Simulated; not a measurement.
Two structures of C$_{2}$H$_{7}$GaO, singlet, reached by relaxing down either side of one saddle point (PBE0-D4/def2-TZVP). Energies are electronic, without zero-point energy. Computed with an electronic-structure code (basis: def2-TZVPP and def2-QZVPP); correlated methods freeze the cores. Filled d shells of the heavier atoms are correlated. The def2 sets are not built for correlating such inner shells, so the correlated values are less sure here. Extrapolation: Hartree–Fock as exp(−7.88 √X), correlation as X^−2.97. First:

```
11
angstrom
Ga -0.9772 -0.6891 0.5762
O 0.7099 -0.6696 1.1742
C 1.7484 0.0540 0.5774
H -1.8974 -1.5892 1.4556
C -1.3826 0.3733 -1.0222
H 2.1706 0.7696 1.2930
H 1.4338 0.6191 -0.3114
H 2.5540 -0.6240 0.2711
H -0.7783 0.0350 -1.8676
H -2.4353 0.2948 -1.2958
H -1.1459 1.4261 -0.8505
```

Second:

Ga1  (-1.944, -0.826, 0.425)
O2  (0.281, -0.493, 1.231)
C3  (1.486, -0.067, 0.611)
H4  (0.470, -1.110, 1.943)
C5  (-1.477, 0.404, -1.149)
H6  (2.124, 0.469, 1.319)
H7  (1.201, 0.609, -0.193)
H8  (2.038, -0.910, 0.185)
H9  (-0.696, -0.029, -1.786)
H10  (-2.357, 0.570, -1.780)
H11  (-1.126, 1.385, -0.807)
(Å)

Question: Which bonds change from the first to the second?

Answer: C₂H₇GaO ([CH3][O][GaH][CH3]) → CH₃Ga ([CH3][Ga]) + CH₄O ([CH3][OH]); bonds formed: O2–H4; bonds broken: Ga1–O2, Ga1–H4.

Question: Give the saddle point's structure and its height above each. (An estimate is asked for; the value comes from the calculation.)

Answer: Computed: 57.67 kcal/mol above the first and 34.50 kcal/mol above the second (CCSD(T) at an estimated basis limit (MP2 extrapolated from triple and quadruple zeta, plus CCSD(T) − MP2 in triple zeta)).
Ga1  (-1.280, -0.637, 0.410)
O2  (0.436, -0.065, 1.283)
C3  (1.737, -0.075, 0.746)
H4  (-0.301, -1.221, 1.599)
C5  (-1.679, 0.399, -1.226)
H6  (2.475, 0.072, 1.541)
H7  (1.855, 0.732, 0.013)
H8  (1.970, -1.023, 0.241)
H9  (-0.918, 0.187, -1.983)
H10  (-2.661, 0.164, -1.638)
H11  (-1.635, 1.466, -0.988)
(Å)

The T1 diagnostic stays at or below 0.017. The restricted Hartree–Fock reference is unstable towards an unrestricted one at one or more of these structures.

Labels in which every atom is bracketed show which atoms are joined, not bond orders.

For scale, one of the runs: CCSD(T)/def2-TZVPP, 239 basis functions, launched by `dft run in.yaml --threads 4 --pin off --events-out ev --progress --plain --max-ram 9574MiB`. Time: 46 s of wall clock on 4 CPU threads of an Intel Xeon 6975P-C; the host was shared. Peak host memory: 5.1 GiB.
